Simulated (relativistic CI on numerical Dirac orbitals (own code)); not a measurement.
## Forbidden transitions in Ac XLVII

Calculated at this level of theory: Dirac-Coulomb-Breit CI, KLI orbitals optimised for each configuration, model QED (radiative potential, 1s self-energy scaled to tabulated hydrogen-like ionisation energies), unscaled Slater integrals (own radial code, finite nucleus).

Configurations in the expansion (outside the closed core [Ar] 3d10): 4s2 4p6 4d7, 4s2 4p6 4d6 4f, 4s2 4p5 4d8, 4s2 4p5 4d7 4f, 4s 4p6 4d8, 4s 4p6 4d7 4f, 4s2 4p6 4d6 5s, 4s2 4p6 4d5 4f 5s, 4s2 4p6 4d6 5p, 4s2 4p5 4d7 5s, 4s2 4p6 4d6 5f, 4p6 4d8 4f, 4s2 4p6 4d5 5s 5p, 4s 4p6 4d7 5s, 4s2 4p6 4d6 6s, 4p6 4d9, 4p5 4d10, 4p5 4d9 4f, 4s2 4p6 4d5 5s2, 4s2 4p6 4d4 4f 5s2, 4s2 4p5 4d5 4f 5s2, 4s 4p6 4d5 4f 5s2, 4p6 4d8 5s, 4p5 4d9 5s, 4p5 4d8 4f 5s, 4p6 4d7 5s2, 4p6 4d6 4f 5s2, 4p5 4d8 5s2, 4p5 4d7 4f 5s2. Double excitations out of closed p, d and f shells are left out; levels of such configurations are missing from the list, as are those of other unlisted configurations, and high levels can miss mixing partners.

| λ vac (Å) | Lower | Upper | Type | A (s⁻¹) | gf | Branching (%) |
| --- | --- | --- | --- | --- | --- | --- |
| 43.882 | 4s2 4p6 4d7 4F_9/2 [1] | 4s2 4p6 4d6 4f 4H°_13/2 [36] | M2 | 9.05e+04 | 3.66e-07 | 21.8 |
| 198.26 | 4s2 4p6 4d7 4P_5/2 [7] | 4s2 4p6 4d7 2D_5/2 [18] | M1 | 4.99e+05 | 1.77e-05 | 31.6 |
| 223.55 | 4s2 4p6 4d7 4F_7/2 [4] | 4s2 4p6 4d7 2G_7/2 [17] | M1 | 3.59e+05 | 2.15e-05 | 29.1 |
| 225.69 | 4s2 4p6 4d7 2F_5/2 [11] | 4s2 4p6 4d7 2D_5/2 [18] | M1 | 4.76e+05 | 2.18e-05 | 30.1 |
| 233.89 | 4s2 4p6 4d7 4F_5/2 [13] | 4s2 4p6 4d7 2D_3/2 [19] | M1 | 1.94e+06 | 6.37e-05 | 61.4 |
| 239.35 | 4s2 4p6 4d7 4F_9/2 [5] | 4s2 4p6 4d7 2G_7/2 [17] | M1 | 4.92e+05 | 3.38e-05 | 39.9 |
| 243.16 | 4s2 4p6 4d7 4P_3/2 [14] | 4s2 4p6 4d7 2D_3/2 [19] | M1 | 1.00e+06 | 3.55e-05 | 31.7 |
| 246.67 | 4s2 4p6 4d7 4F_9/2 [5] | 4s2 4p6 4d7 2H_9/2 [15] | M1 | 6.97e+05 | 6.36e-05 | 57.2 |
| 252.08 | 4s2 4p6 4d7 4F_7/2 [4] | 4s2 4p6 4d7 4F_5/2 [13] | M1 | 1.92e+06 | 1.09e-04 | 83.1 |
| 254.66 | 4s2 4p6 4d7 4F_9/2 [1] | 4s2 4p6 4d7 4F_9/2 [5] | M1 | 7.14e+05 | 6.94e-05 | 99.9 |
| 259.77 | 4s2 4p6 4d7 2D_5/2 [3] | 4s2 4p6 4d7 2F_5/2 [11] | M1 | 2.47e+05 | 1.50e-05 | 83.1 |
| 270.62 | 4s2 4p6 4d7 2H_11/2 [9] | 4s2 4p6 4d7 2H_9/2 [15] | M1 | 4.17e+05 | 4.57e-05 | 34.2 |
| 271.02 | 4s2 4p6 4d7 4P_3/2 [6] | 4s2 4p6 4d7 4P_3/2 [14] | M1 | 9.25e+05 | 4.08e-05 | 49.2 |
| 272.55 | 4s2 4p6 4d7 2P_3/2 [2] | 4s2 4p6 4d7 2P_1/2 [8] | M1 | 8.34e+05 | 1.86e-05 | 99.9 |
| 275.36 | 4s2 4p6 4d7 4F_9/2 [1] | 4s2 4p6 4d7 4F_7/2 [4] | M1 | 1.14e+06 | 1.03e-04 | 92.2 |
| 277.08 | 4s2 4p6 4d7 4P_5/2 [7] | 4s2 4p6 4d7 4P_3/2 [14] | M1 | 9.01e+05 | 4.15e-05 | 48.0 |
| 277.72 | 4s2 4p6 4d7 2P_3/2 [2] | 4s2 4p6 4d7 4P_5/2 [7] | M1 | 3.29e+05 | 2.28e-05 | 51.8 |
| 284.09 | 4s2 4p6 4d7 2P_3/2 [2] | 4s2 4p6 4d7 4P_3/2 [6] | M1 | 5.40e+05 | 2.61e-05 | 49.2 |
| 308.96 | 4s2 4p6 4d7 2D_5/2 [3] | 4s2 4p6 4d7 4P_5/2 [7] | M1 | 3.03e+05 | 2.60e-05 | 47.7 |
| 316.86 | 4s2 4p6 4d7 2D_5/2 [3] | 4s2 4p6 4d7 4P_3/2 [6] | M1 | 5.56e+05 | 3.35e-05 | 50.8 |

Terms are leading LS components. Brackets give the number of a level in order of energy, since labels repeat. The list gives strong lines, with weight on those to low levels, among the lowest 400 of 10512 levels, so that lines to higher ones, which can be the strongest, are missing. Levels whose partners in the same complex of configurations lie outside the list can be far off, and so can their lines. Rates are taken at the computed energies, electric ones in the length gauge.

At this charge energies of transitions that change n are usually good to better than 1 %, and those within a shell (Δn = 0) to a few per cent.

LS names give the leading component of a level, which can be under half, so a name can repeat, a term be missing and a line seem to break the LS rules.

The run behind this took 11 s on one thread of Intel Xeon 6975P-C (Granite Rapids). The host was shared with other jobs, which can slow a run.
